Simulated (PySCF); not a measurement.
**How methods differ on the excitation energy of Po⁺**

Po⁺ [Xe] 4f14 5d10 6s2 6p3 (4S) → Po⁺ [Xe] 4f14 5d10 6s1 6p4 (4P), as a difference of total energies. All numbers are calculated (PySCF 2.14, scalar relativity through the core potential, in aug-cc-pwCVTZ-PP with ECP60MDF (8s7p6d4f1g, 96 functions)). Correlated levels: valence: 5s2 5p6 5d10 frozen; valence and next inner shell: nothing frozen outside the core potential. The calculations carry no spin-orbit coupling.

```
                                method  excitation energy (cm⁻¹)
                                   UHF                     92554
                                   LDA                     98028
                                   PBE                     96614
                                  PBE0                     96146
                                r2SCAN                     95711
                                  TPSS                     95911
                                  PW91                     96751
                             BHandHLYP                     95424
                                 M06-L                     95314
                         MP2 (valence)                     91698
                     SCS-MP2 (valence)                     91511
    MP2 (valence and next inner shell)                     96904
SCS-MP2 (valence and next inner shell)                     95752
```

Spin-orbit coupling is strong in these open shells (close to jj coupling). The scalar numbers leave it out and a first-order estimate fails, so it can dominate the gap to the real levels.
